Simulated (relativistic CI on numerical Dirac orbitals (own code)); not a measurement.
## Inner-shell lines of V XXI

Calculated at this level of theory: Dirac-Coulomb-Breit CI, KLI orbitals optimised for each configuration, model QED (radiative potential, 1s self-energy scaled to tabulated hydrogen-like ionisation energies), valence Slater integrals scaled by 0.85 (own radial code, finite nucleus).

Configurations in the expansion: 1s2 2s, 1s 2s 2p, 1s 2s 3p, 1s 2p2, 1s 2p 3p, 1s2 2p. Levels of other configurations are missing.

The table holds the strongest lines. The upper levels have an inner-shell vacancy. Auger decay, open to those above the ionisation limit, is not computed, and radiative decays to configurations outside the model are missing too. Absolute energies can be off by a few tenths of a per cent, so close lines can change order. LS names give the leading component, which can be well under half, for lower levels too. Brackets number the levels in order of energy.

| E (eV) | Upper | Lower | A (s⁻¹) | gA (s⁻¹) |
| --- | --- | --- | --- | --- |
| 5135.6 | 1s 2p2 4P_3/2 [12] | 1s2 2p 2P°_3/2 [3] | 5.03e+12 | 2.01e+13 |
| 5136.6 | 1s 2s 2p 4P°_3/2 [5] | 1s2 2s 2S_1/2 [1] | 6.86e+12 | 2.75e+13 |
| 5139.4 | 1s 2p2 4P_5/2 [13] | 1s2 2p 2P°_3/2 [3] | 1.43e+13 | 8.56e+13 |
| 5139.8 | 1s 2p2 4P_1/2 [10] | 1s2 2p 2P°_1/2 [2] | 1.25e+13 | 2.49e+13 |
| 5154.6 | 1s 2p2 2D_3/2 [14] | 1s2 2p 2P°_3/2 [3] | 2.17e+13 | 8.69e+13 |
| 5155.3 | 1s 2p2 2P_1/2 [15] | 1s2 2p 2P°_3/2 [3] | 9.15e+13 | 1.83e+14 |
| 5157.3 | 1s 2p2 2D_5/2 [16] | 1s2 2p 2P°_3/2 [3] | 1.42e+14 | 8.49e+14 |
| 5164.0 | 1s 2p2 2D_3/2 [14] | 1s2 2p 2P°_1/2 [2] | 2.01e+14 | 8.04e+14 |
| 5164.6 | 1s 2p2 2P_1/2 [15] | 1s2 2p 2P°_1/2 [2] | 3.57e+14 | 7.14e+14 |
| 5164.7 | 1s 2s 2p 2P°_1/2 [7] | 1s2 2s 2S_1/2 [1] | 2.25e+14 | 4.50e+14 |
| 5166.4 | 1s 2p2 2P_3/2 [17] | 1s2 2p 2P°_3/2 [3] | 3.99e+14 | 1.59e+15 |
| 5169.8 | 1s 2s 2p 2P°_3/2 [8] | 1s2 2s 2S_1/2 [1] | 3.01e+14 | 1.20e+15 |
| 5175.5 | 1s 2p2 2S_1/2 [18] | 1s2 2p 2P°_3/2 [3] | 1.75e+14 | 3.50e+14 |
| 5175.7 | 1s 2p2 2P_3/2 [17] | 1s2 2p 2P°_1/2 [2] | 7.49e+12 | 3.00e+13 |
| 5181.1 | 1s 2s 2p 2P°_1/2 [9] | 1s2 2s 2S_1/2 [1] | 8.14e+13 | 1.63e+14 |
| 6019.2 | 1s 2p 3p 4D_3/2 [26] | 1s2 2p 2P°_1/2 [2] | 4.94e+12 | 1.98e+13 |
| 6022.8 | 1s 2p 3p 4P_3/2 [34] | 1s2 2p 2P°_3/2 [3] | 4.57e+12 | 1.83e+13 |
| 6024.1 | 1s 2p 3p 4P_5/2 [35] | 1s2 2p 2P°_3/2 [3] | 4.75e+12 | 2.85e+13 |
| 6024.5 | 1s 2p 3p 2P_3/2 [36] | 1s2 2p 2P°_3/2 [3] | 2.50e+13 | 1.00e+14 |
| 6026.0 | 1s 2p 3p 4P_1/2 [30] | 1s2 2p 2P°_1/2 [2] | 1.57e+13 | 3.15e+13 |
| 6027.1 | 1s 2p 3p 2P_1/2 [31] | 1s2 2p 2P°_1/2 [2] | 3.17e+13 | 6.33e+13 |
| 6028.8 | 1s 2p 3p 2D_3/2 [32] | 1s2 2p 2P°_1/2 [2] | 4.72e+13 | 1.89e+14 |
| 6029.9 | 1s 2p 3p 2D_5/2 [37] | 1s2 2p 2P°_3/2 [3] | 5.45e+13 | 3.27e+14 |
| 6031.4 | 1s 2p 3p 2S_1/2 [38] | 1s2 2p 2P°_3/2 [3] | 3.73e+13 | 7.47e+13 |
| 6033.8 | 1s 2p 3p 2P_3/2 [36] | 1s2 2p 2P°_1/2 [2] | 9.91e+12 | 3.96e+13 |
| 6036.6 | 1s 2s 3p 4P°_3/2 [20] | 1s2 2s 2S_1/2 [1] | 4.09e+12 | 1.63e+13 |
| 6037.4 | 1s 2p 3p 2D_3/2 [39] | 1s2 2p 2P°_3/2 [3] | 9.29e+12 | 3.72e+13 |
| 6037.8 | 1s 2p 3p 2P_1/2 [40] | 1s2 2p 2P°_3/2 [3] | 3.13e+13 | 6.27e+13 |
| 6038.4 | 1s 2p 3p 2D_5/2 [41] | 1s2 2p 2P°_3/2 [3] | 1.06e+13 | 6.34e+13 |
| 6040.8 | 1s 2p 3p 2S_1/2 [38] | 1s2 2p 2P°_1/2 [2] | 1.66e+13 | 3.33e+13 |
| 6041.6 | 1s 2p 3p 2P_3/2 [42] | 1s2 2p 2P°_3/2 [3] | 2.87e+13 | 1.15e+14 |
| 6042.8 | 1s 2s 3p 2P°_3/2 [22] | 1s2 2s 2S_1/2 [1] | 5.29e+13 | 2.12e+14 |
| 6043.7 | 1s 2s 3p 2P°_1/2 [23] | 1s2 2s 2S_1/2 [1] | 5.60e+13 | 1.12e+14 |
| 6060.6 | 1s 2s 3p 2P°_1/2 [25] | 1s2 2s 2S_1/2 [1] | 2.26e+13 | 4.51e+13 |
| 6063.7 | 1s 2s 3p 2P°_3/2 [27] | 1s2 2s 2S_1/2 [1] | 2.24e+13 | 8.98e+13 |

Timing: the run behind this took 0.12 s (wall time) on one thread (processor not recorded).
